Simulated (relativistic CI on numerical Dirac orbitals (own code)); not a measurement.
# What each ingredient does to the levels of Mt⁴³⁺

Base calculation: Dirac-Coulomb-Breit CI, orbitals from a KLI potential per configuration, a model potential for QED, unscaled Slater integrals.

CI space (outside the closed core [Kr] 4d10): 4f14.5s2.5p4, 4f14.5s.5p5, 4f14.5s2.5p3.5d, 4f14.5p6, 4f14.5s2.5p3.5f, 4f14.5s.5p4.5d, 4f14.5s2.5p3.5g, 4f14.5s.5p4.5f, 4f14.5s2.5p2.5d.5f, 4f14.5s.5p4.5g, 4f14.5s2.5p3.6s, 4f13.5s2.5p5, 4f14.5p5.5d, 4f14.5s.5p3.5d2, 4f14.5s2.5p3.6p, 4f14.5p5.5f, 4f14.5s2.5p2.5f.6s, 4f14.5p5.6s, 4f14.5s.5p3.5d.6s, 4f14.5s2.5p3.6d, 4f14.5s.5p4.6s, 4f13.5s2.5p4.5d, 4f14.5s2.5p2.5d2, 4f14.5s2.5p.5d3, 4f14.5s2.5p.5d2.5f, 4f14.5s.5p2.5d3, 4f14.5s2.5p.5d2.5g, 4f14.5s.5p2.5d2.5f, 4f14.5p4.5d2, 4f14.5p3.5d3, 4f14.5p3.5d2.5f, 4f14.5p3.5d2.5g, 4f14.5s2.5p2.6s2, 4f14.5s2.5p.5d.6s2, 4f14.5s2.5p.5f.6s2, 4f14.5s.5p2.5d.6s2, 4f14.5s2.5p.5g.6s2, 4f14.5s.5p2.5f.6s2. Double excitations out of closed p, d and f shells are left out; levels of such configurations are missing from the list, as are those of other unlisted configurations, and high levels can miss mixing partners. These lack a partner that the ground configuration has and come out too high: 4f13.5s2.5p4.5d, 4f14.5s.5p4.5g, 4f14.5s2.5p3.6s, 4f14.5s2.5p3.6p, 4f14.5s2.5p3.6d.

Variants: (1) configuration mixing switched off. Shifts of the energy above 4f14.5s2.5p4 3P_2, in eV, for the lowest level and the first level of each name with at least 55 % of one term (blank where a level changes its place among those of its configuration and J or its character, or is not in the variant):

| Level | Base | Δ(1) |
| --- | --- | --- |
| 4f14.5s2.5p4 3P_2 | 0.000 | 0.000 |
| 4f14.5s2.5p4 1S_0 | 7.870 | +0.228 |
| 4f14.5s2.5p3.5d 3P°_0 | 159.592 | -0.006 |
| 4f14.5s2.5p4 3P_1 | 217.525 | +0.654 |
| 4f14.5s2.5p4 1D_2 | 221.040 | +0.899 |
| 4f14.5s.5p5 3P°_2 | 326.258 | +3.359 |
| 4f14.5s2.5p2.5d2 3P_0 | 326.956 | -1.423 |
| 4f14.5s.5p5 1P°_1 | 337.392 | +5.190 |
| 4f14.5s2.5p3.5f 3D_1 | 401.090 | +0.035 |
| 4f14.5s2.5p3.5d 3G°_5 | 413.788 | +0.761 |
| 4f14.5s2.5p4 3P_0 | 441.599 | +2.032 |
| 4f14.5s.5p4.5d 3D_1 | 490.502 | +2.347 |
| 4f14.5s.5p4.5d 3P_0 | 494.640 | +2.767 |

At this charge energies of transitions that change n are usually good to better than 1 %, and those within a shell (Δn = 0) to a few per cent.

Ionisation energy from the two ground configurations alone: base 1730.63 eV.

LS names give the leading component of a level, which can be under half, so a name can repeat, a term be missing and a line seem to break the LS rules.

Run times: of two timed runs behind this, the shorter took 11 s of wall time and the longer 12 s, on one thread of Intel Xeon 6975P-C (Granite Rapids). The hosts were shared, so the times are rough.
